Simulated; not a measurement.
At LXV, configuration [Ar] 3d3. All-electron calculation, Dirac Kohn-Sham, PBE, spin-unpolarised, spherical densities, finite nucleus; open shells fill j = l - 1/2 first; Fermi nuclear charge, rms radius 5.5391 fm. Program: a radial shooting solver on a logarithmic mesh with Libxc functionals.

Unscreened Slater integrals over Kohn-Sham orbitals (cm^-1). Large and small components are both included. Empty in this configuration: 3d5/2.

integral,value
"F0(3d3/2,3d3/2)",1432500
"F2(3d3/2,3d3/2)",734700
"F0(3d3/2,3p3/2)",1297600
"F2(3d3/2,3p3/2)",606700
"G1(3d3/2,3p3/2)",610850
"G3(3d3/2,3p3/2)",414170
"F0(3d3/2,3p1/2)",1369300
"G1(3d3/2,3p1/2)",732500
"F0(3d3/2,3s1/2)",1318300
"G2(3d3/2,3s1/2)",513030
"F0(3d3/2,3d5/2)",1410100
"F2(3d3/2,3d5/2)",726940
"G2(3d3/2,3d5/2)",707320
"G4(3d3/2,3d5/2)",457940
"F0(3p3/2,3p3/2)",1220200
"F2(3p3/2,3p3/2)",604720
"F0(3p3/2,3p1/2)",1275000
"G2(3p3/2,3p1/2)",601760
"F0(3p3/2,3s1/2)",1234900
"G1(3p3/2,3s1/2)",796120
"F0(3p3/2,3d5/2)",1281300
"F2(3p3/2,3d5/2)",609950
"G1(3p3/2,3d5/2)",627620
"G3(3p3/2,3d5/2)",425840
"F0(3p1/2,3p1/2)",1341800
"F0(3p1/2,3s1/2)",1292200
"G1(3p1/2,3s1/2)",794360
"F0(3p1/2,3d5/2)",1349900
"G3(3p1/2,3d5/2)",479210
"F0(3s1/2,3s1/2)",1253100
"F0(3s1/2,3d5/2)",1301600
"G2(3s1/2,3d5/2)",522990
"F0(3d5/2,3d5/2)",1389200
"F2(3d5/2,3d5/2)",720890
"F4(3d5/2,3d5/2)",467040

Cost: the run behind this took 2.6 s of wall time on one thread (processor not recorded).
